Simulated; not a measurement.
Results at the PBE0-D4/def2-TZVP geometry: size of the dipole moment (B3LYP/def2-TZVPP) 0.55 D; HOMO energy (PBE/def2-TZVPP) -6.80 eV; HOMO–LUMO gap (B3LYP/def2-TZVPP) 6.08 eV.

Each molecule was computed in one conformer, which needn't be the lowest.

(1) Which molecule gave them?
A. `[F][Al]([SiH3])[SH]`
B. `B[Si](O)(O)F`
C. `CC(=S)CI`
D. `B[C@@H]1C[Si@@H]1F`

## Answers

(1) A. The others give `CC(=S)CI`: 2.19, -5.40, 3.55; `B[C@@H]1C[Si@@H]1F`: 2.39, -6.29, 6.08; `B[Si](O)(O)F`: 1.38, -7.18, 5.60.

B3LYP here is the variant with VWN-RPA as its local correlation; programs differ in this.

Wall-clock times of runs on species here: PBE0-D4/def2-TZVP vibrational analysis (3 runs), 56 s to 4 min each. They ran on 2 to 4 threads of various AMD EPYC and Arm Neoverse processors. Shared hosts; development build.
